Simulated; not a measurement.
Results of a calculation; reference values are marked as such.
All-electron atom: Rf I in [Hg] 5f14 6p5.5 6d2 7s2 7p0.5 (fractional occupations, a model configuration).

Level of theory: scalar-relativistic Kohn-Sham, PBE, spin-polarised, spherical densities, finite nucleus; open shells are filled with parallel spins first (spin-orbit coupling, left out, can overturn this in heavy ions); Fermi nuclear charge, rms radius 5.95 fm (estimated from 0.836 A^(1/3) + 0.57 fm) (a radial shooting solver on a logarithmic mesh with Libxc functionals).

Energy parts (eV):
part                       energy
total                 -1046558.43
kinetic                1308918.64
electron-nucleus      -2720921.50
Hartree                 381566.63
exchange-correlation    -16122.20

Orbitals (lengths in bohr, moments of r in powers of bohr; r(90%) holds 90 % of the orbital's charge):
orbital  occ.  eigenvalue (eV)  r(90%)
1s up       1        -157648.2  0.0211
1s down     1        -157648.2  0.0211
2s up       1        -30981.93  0.0742
2s down     1        -30981.88  0.0742
2p up       3        -24414.85  0.0752
2p down     3        -24414.80  0.0752
3s up       1        -8120.824   0.180
3s down     1        -8120.806   0.180
3p up       3        -6346.042   0.194
3p down     3        -6346.023   0.194
3d up       5        -5092.082   0.183
3d down     5        -5092.052   0.183
4s up       1        -2214.908   0.374
4s down     1        -2214.862   0.374
4p up       3        -1638.408   0.414
4p down     3        -1638.363   0.414
4d up       5        -1160.419   0.437
4d down     5        -1160.368   0.437
4f up       7        -689.7380   0.436
4f down     7        -689.6918   0.436
5s up       1        -526.3855   0.739
5s down     1        -526.2836   0.739
5p up       3        -339.2483   0.851
5p down     3        -339.1665   0.851
5d up       5        -172.2894   0.997
5d down     5        -172.1914   0.996
6s up       1         -80.0468    1.62
6s down     1         -79.3725    1.61
6p up       3         -36.2145    2.10
6p down   2.5         -35.0970    2.09
5f up       7         -20.3276    1.48
5f down     7         -19.9566    1.46
7s up       1          -7.2579    4.59
7s down     1          -6.0583    4.74
6d up       2          -4.0276    4.06
6d down     0          -2.6969    4.28
7p up     0.5          -1.8984    7.59
7p down     0          -1.1364    8.08

The highest occupied level is 7p up at -1.898 eV. The configuration is held as typed, so some empty levels lie below it. The density falls to 0.001 e/bohr^3 at r = 5.06 bohr. The spin density at the nucleus is -18.80 e/bohr^3 (1s -2.34, 2s -0.68, 3s 1.82, 4s 1.09, 5s 2.59, 6s -55.11, 7s 33.83). The electron density at the nucleus is 1.951e+07 e/bohr^3 (large components only). Summed over all electrons, <r^2> = 95.40 bohr^2, which gives a Langevin (diamagnetic) susceptibility term of -75.6 x 10^-6 cm^3/mol. Spin moment in Bohr magnetons: 3.

The calculation behind this took 0.53 s on one thread of Arm Neoverse N1. The host was shared with other jobs, which can slow a run.
